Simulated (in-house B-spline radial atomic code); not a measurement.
**Binding energies in the mendelevium ion Md⁹¹⁺**

NIST's tabulated ground configuration is [He] 2s2 2p6; each binding energy is the energy of the ion with one electron taken from that subshell, relaxed, less that of the parent. Computed with a radial B-spline atomic code at the basis-set limit: Dirac-Hartree-Fock, average of configuration, Fermi nucleus of rms radius 5.89206 fm. Energies include first-order Breit, QED and recoil terms.

```
subshell  X-ray name  binding energy (eV)   -ε (eV)  relaxation (eV)
      1s           K               155929  156954.2             31.6
      2s          L1              38093.1   38242.2              3.6
   2p1/2          L2              37294.7   37447.6              6.4
   2p3/2          L3              31013.9   31088.7              3.1
```

Relaxation = -ε minus the binding energy without Breit, QED and recoil terms.

Emission lines follow as differences of binding energies, with λ = 12398.42 eV·Å / E:

```json
{"line": "K-L3", "holes": "1s → 2p3/2", "energy (eV)": "124914.7", "wavelength (Å)": "0.099255"}
{"line": "K-L2", "holes": "1s → 2p1/2", "energy (eV)": "118633.9", "wavelength (Å)": "0.10451"}
```

Q: What screening constant σ does Moseley's law, E = (3/4)·13.6057 eV·(Z - σ)², need for K-L3?

A: σ = -9.64.

Moseley's non-relativistic formula needs a falling, then negative, screening constant for heavy elements, because relativity binds the 1s electron more strongly than the formula allows.

Q: What does it cost to remove two 2p3/2 electrons?

A: 62519 eV, which is 491 eV more than the two single binding energies together.

Q: What does it cost to remove both a 2p3/2 and a 2p1/2 electron?

A: 68842 eV, which is 533.1 eV more than the two single binding energies together.

Q: What does it cost to remove two 1s electrons?

A: 314470 eV, which is 2617 eV more than the two single binding energies together.

Time and hardware: 9 timed runs behind this took 0.23 to 0.63 s of wall time each (median 0.28 s), on one thread (processor not recorded).
